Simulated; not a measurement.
Neutral berkelium, 97 electrons, occupied as [Hg] 5f9 6p4 7s2 6d2 (not the ground configuration).

Method: Dirac Kohn-Sham, PBE, spin-unpolarised, spherical densities, finite nucleus; open shells fill j = l - 1/2 first; Fermi nuclear charge, rms radius 5.82 fm (estimated from 0.836 A^(1/3) + 0.57 fm); computed with a radial shooting solver on a logarithmic mesh with Libxc functionals.

Energy parts (Ry):
part                        energy
total                  -64395.3512
kinetic                 81195.3186
electron-nucleus      -168352.3919
Hartree                 23818.7300
exchange-correlation    -1057.0079

Orbitals (lengths in bohr, moments of r in powers of bohr; r(max) is where P^2 peaks):
| orbital | occ. | eigenvalue (Ry) | r(max) |
|---|---|---|---|
| 1s1/2 | 2 | -9680.027 | 0.007361 |
| 2s1/2 | 2 | -1845.420 | 0.04472 |
| 2p1/2 | 2 | -1785.188 | 0.03138 |
| 2p3/2 | 4 | -1417.975 | 0.04098 |
| 3s1/2 | 2 | -473.8252 | 0.1266 |
| 3p1/2 | 2 | -445.7916 | 0.1167 |
| 3p3/2 | 4 | -360.0114 | 0.1356 |
| 3d3/2 | 4 | -315.5331 | 0.1038 |
| 3d5/2 | 6 | -298.6753 | 0.1088 |
| 4s1/2 | 2 | -124.5436 | 0.2809 |
| 4p1/2 | 2 | -111.5890 | 0.2762 |
| 4p3/2 | 4 | -88.63313 | 0.3123 |
| 4d3/2 | 4 | -68.03375 | 0.2993 |
| 4d5/2 | 6 | -63.89256 | 0.3094 |
| 4f5/2 | 6 | -36.76025 | 0.2599 |
| 4f7/2 | 8 | -35.63369 | 0.2643 |
| 5s1/2 | 2 | -28.43152 | 0.5757 |
| 5p1/2 | 2 | -23.18280 | 0.5888 |
| 5p3/2 | 4 | -17.41844 | 0.6618 |
| 5d3/2 | 4 | -9.70964 | 0.7055 |
| 5d5/2 | 6 | -8.85233 | 0.7288 |
| 5f5/2 | 6 | -0.61719 | 0.8888 |
| 5f7/2 | 3 | -0.50673 | 0.9072 |
| 6s1/2 | 2 | -4.27238 | 1.213 |
| 6p1/2 | 2 | -2.71688 | 1.315 |
| 6p3/2 | 2 | -1.79252 | 1.519 |
| 6d3/2 | 2 | -0.21220 | 2.119 |
| 6d5/2 | 0 | -0.16465 | 2.259 |
| 7s1/2 | 2 | -0.36395 | 3.146 |

The highest occupied level is 6d3/2 at -2.887 eV. The electron density at the nucleus is 9.453e+06 e/bohr^3. The density falls to 0.001 e/bohr^3 at r = 5.20 bohr.

The run behind this took 0.21 s of wall time on one thread (processor not recorded).
